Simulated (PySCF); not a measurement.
methylenecyclopropane (C$_{4}$H$_{6}$), singlet, at a GFN2-xTB geometry; PySCF with M062X/6-31G*, IEF-PCM(n-hexane).

Here is a job for PySCF.
```python
from pyscf import gto, scf, dft, solvent

mol = gto.Mole()
mol.atom = '''
    C    -0.00129317   -0.00275161    0.32081465
    C     0.00476049   -0.75084329   -0.93743343
    C     0.00274446    0.76681235   -0.92442470
    C    -0.00656195   -0.01396254    1.62791476
    H    -0.89706014   -1.26329903   -1.24208508
    H     0.91033734   -1.26096073   -1.23477960
    H     0.90695617    1.28435584   -1.21296218
    H    -0.90044131    1.28201754   -1.22026766
    H    -0.00762667   -0.93636207    2.18656861
    H    -0.01006437    0.89871900    2.20229818
'''
mol.basis = '6-31g*'
mol.verbose = 4
mol.build()

mf = dft.RKS(mol)
mf.xc = 'm062x'
mf = mf.PCM()
mf.with_solvent.method = 'IEF-PCM'
mf.with_solvent.eps = 1.8819
mf.kernel()
```

Question: What does PySCF print? Leave out banner, timings and long lists.

Answer: 
```
PySCF version 2.14.0

[INPUT] verbose = 4
[INPUT] num. atoms = 10
[INPUT] num. electrons = 30
[INPUT] charge = 0
[INPUT] spin (= nelec alpha-beta = 2S) = 0
[INPUT] symmetry False subgroup None
[INPUT] Mole.unit = angstrom
[INPUT] Symbol           X                Y                Z      unit          X                Y                Z       unit  Magmom
[INPUT]  1 C     -0.001293170000  -0.002751610000   0.320814650000 AA   -0.002443737133  -0.005199789302   0.606251825248 Bohr   0.0
[INPUT]  2 C      0.004760490000  -0.750843290000  -0.937433430000 AA    0.008996022319  -1.418888180567  -1.771492442712 Bohr   0.0
[INPUT]  3 C      0.002744460000   0.766812350000  -0.924424700000 AA    0.005186277760   1.449065330434  -1.746909505783 Bohr   0.0
[INPUT]  4 C     -0.006561950000  -0.013962540000   1.627914760000 AA   -0.012400288343  -0.026385376603   3.076313050537 Bohr   0.0
[INPUT]  5 H     -0.897060140000  -1.263299030000  -1.242085080000 AA   -1.695197981864  -2.387289180129  -2.347200624608 Bohr   0.0
[INPUT]  6 H      0.910337340000  -1.260960730000  -1.234779600000 AA    1.720288253565  -2.382870433532  -2.333395268200 Bohr   0.0
[INPUT]  7 H      0.906956170000   1.284355840000  -1.212962180000 AA    1.713898768284   2.427080784086  -2.292166319655 Bohr   0.0
[INPUT]  8 H     -0.900441310000   1.282017540000  -1.220267660000 AA   -1.701587467145   2.422662037489  -2.305971676064 Bohr   0.0
[INPUT]  9 H     -0.007626670000  -0.936362070000   2.186568610000 AA   -0.014412317542  -1.769467865731   4.132015825471 Bohr   0.0
[INPUT] 10 H     -0.010064370000   0.898719000000   2.202298180000 AA   -0.019018902916   1.698332772943   4.161740404828 Bohr   0.0

nuclear repulsion = 110.000996969193
number of shells = 36
number of NR pGTOs = 132
number of NR cGTOs = 68
basis = 6-31g*
ecp = {}

******** <class 'pyscf.solvent._attach_solvent.PCMRKS'> ********
method = PCMRKS
initial guess = minao
damping factor = 0
level_shift factor = 0
DIIS = <class 'pyscf.scf.diis.CDIIS'>
diis_start_cycle = 1
diis_space = 8
diis_damp = 0
SCF conv_tol = 1e-09
SCF conv_tol_grad = None
SCF max_cycles = 50
direct_scf = True
direct_scf_tol = 1e-13
XC library pyscf.dft.libxc version 7.1.2
    S. Lehtola, C. Steigemann, M. J. T. Oliveira, and M. A. L. Marques,  SoftwareX 7, 1–5 (2018)
XC functionals = m062x
    Y. Zhao and D. G. Truhlar,  Theor. Chem. Acc. 120, 215 (2008)
    Y. Zhao and D. G. Truhlar,  Theor. Chem. Acc. 120, 215 (2008)
radial grids:
    Treutler-Ahlrichs [JCP 102, 346 (1995); DOI:10.1063/1.469408] (M4) radial grids

becke partition: Becke, JCP 88, 2547 (1988); DOI:10.1063/1.454033
pruning grids: <function nwchem_prune>
grids dens level: 3
symmetrized grids: False
atomic radii adjust function: <function treutler_atomic_radii_adjust>
small_rho_cutoff = 0
******** <class 'pyscf.solvent.pcm.PCM'> (In testing) ********

WARN: PCM is an experimental feature. It is still in testing.
Features and APIs may be changed in the future.

lebedev_order = 29 (302 grids per sphere)
eps = 1.8819
frozen = False
Set gradient conv threshold to 3.16228e-05
Initial guess from minao.
tot grids = 115320
PCM E_diel = -0.000111260809979943
Solvent Energy = -0.000111260809979943
init E= -156.635772865338
  HOMO = -0.297682653733411  LUMO = -0.0328439410194208  gap/eV = 7.20663
PCM E_diel = -0.00165441975693558
Solvent Energy = -0.00165441975693558
cycle= 1 E= -155.861536640046  delta_E= 0.774  |g|= 0.242  |ddm|=  2.8
  HOMO = -0.276911402352486  LUMO = 0.083870771821402  gap/eV = 9.81738
PCM E_diel = -0.000711458296017096
Solvent Energy = -0.000711458296017096
cycle= 2 E= -155.874570392569  delta_E= -0.013  |g|= 0.142  |ddm|= 0.359
  HOMO = -0.316637014964923  LUMO = 0.0537687780351677  gap/eV = 10.07926
PCM E_diel = -0.00103458559036688
Solvent Energy = -0.00103458559036688
cycle= 3 E= -155.879946619698  delta_E= -0.00538  |g|= 0.0249  |ddm|= 0.17
  HOMO = -0.311122524396375  LUMO = 0.0590915233401423  gap/eV = 10.07404
PCM E_diel = -0.000984216212838596
Solvent Energy = -0.000984216212838596
cycle= 4 E= -155.880122359474  delta_E= -0.000176  |g|= 0.00723  |ddm|= 0.0304
  HOMO = -0.311483087499084  LUMO = 0.0590178549599512  gap/eV = 10.08184
PCM E_diel = -0.000988551264456897
Solvent Energy = -0.000988551264456897
cycle= 5 E= -155.880134127028  delta_E= -1.18e-05  |g|= 0.0028  |ddm|= 0.00903
  HOMO = -0.311478158230814  LUMO = 0.0589060945990743  gap/eV = 10.07867
PCM E_diel = -0.000988297535609881
Solvent Energy = -0.000988297535609881
cycle= 6 E= -155.880136135269  delta_E= -2.01e-06  |g|= 0.000646  |ddm|= 0.00278
  HOMO = -0.311417608270651  LUMO = 0.0589603493965485  gap/eV = 10.07850
PCM E_diel = -0.000988010532256485
Solvent Energy = -0.000988010532256485
cycle= 7 E= -155.880136222473  delta_E= -8.72e-08  |g|= 0.000209  |ddm|= 0.000743
  HOMO = -0.311438546259005  LUMO = 0.0589478183611725  gap/eV = 10.07873
PCM E_diel = -0.000988165305483025
Solvent Energy = -0.000988165305483025
cycle= 8 E= -155.880136235047  delta_E= -1.26e-08  |g|= 3.78e-05  |ddm|= 0.000279
  HOMO = -0.311438269741471  LUMO = 0.0589488274668621  gap/eV = 10.07875
PCM E_diel = -0.000988168787414964
Solvent Energy = -0.000988168787414964
cycle= 9 E= -155.880136235443  delta_E= -3.96e-10  |g|= 4.28e-06  |ddm|= 7.07e-05
  HOMO = -0.311438436919012  LUMO = 0.0589486906560248  gap/eV = 10.07875
PCM E_diel = -0.000988167134205895
Solvent Energy = -0.000988167134205895
Extra cycle  E= -155.880136235444  delta_E= -1.48e-12  |g|= 3.6e-06  |ddm|= 9.33e-06
converged SCF energy = -155.880136235444
```
